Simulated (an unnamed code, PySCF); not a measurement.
Molecule: KF (charge 0, singlet). 
Geometry from a B3LYP-D3(BJ)/def2-TZVP (unnamed code) optimisation:
SMILES: [F][K]
```xyz
2

K      0.0000     0.0000    -0.7078
F      0.0000     0.0000     1.4942
```
Charge 0, spin multiplicity 1.

Property: vertical triplet-singlet gap (E(triplet) - E(singlet); each state is the SCF solution reached for its spin), in kcal/mol. Frozen core in correlated methods unless marked; unrestricted references for open shells; no spin-orbit coupling. Frozen are the shells of the preceding noble gas and the d and f shells that filled before the atom's block. The outer core of K, Ca and their heavier congeners is not correlated, a term that matters for these elements. Non-relativistic. CBS marks a two-point X^-3 extrapolation of the correlation energy; Hartree-Fock from the larger set. [CCSD(T)-MP2]/basis is that difference in the basis named.

```json
[
 {"level": "M06-2X/def2-TZVPD", "program": "PySCF", "vertical triplet-singlet gap (kcal/mol)": "127.8"},
 {"level": "MP2/def2-TZVPPD", "program": "unnamed code", "vertical triplet-singlet gap (kcal/mol)": "138.3"},
 {"level": "MP2/def2-QZVPPD", "program": "unnamed code", "vertical triplet-singlet gap (kcal/mol)": "141.0"},
 {"level": "RI-MP2/CBS(def2-TZVPPD,def2-QZVPPD)", "program": "unnamed code", "vertical triplet-singlet gap (kcal/mol)": "142.7"},
 {"level": "SCS-MP2/def2-QZVPPD", "program": "unnamed code", "vertical triplet-singlet gap (kcal/mol)": "137.3"},
 {"level": "CCSD/CBS(def2-TZVPPD,def2-QZVPPD)", "program": "unnamed code", "vertical triplet-singlet gap (kcal/mol)": "132.0"},
 {"level": "RI-MP2/CBS(def2-TZVPPD,def2-QZVPPD)+[CCSD(T)-MP2]/def2-SVPD", "program": "unnamed code", "vertical triplet-singlet gap (kcal/mol)": "135.9"},
 {"level": "RI-MP2/CBS(def2-TZVPPD,def2-QZVPPD)+[CCSD(T)-MP2]/def2-TZVPPD", "program": "unnamed code", "vertical triplet-singlet gap (kcal/mol)": "135.4"},
 {"level": "CCSD(T)/CBS(def2-TZVPPD,def2-QZVPPD)", "program": "unnamed code", "vertical triplet-singlet gap (kcal/mol)": "135.3"}
]
```
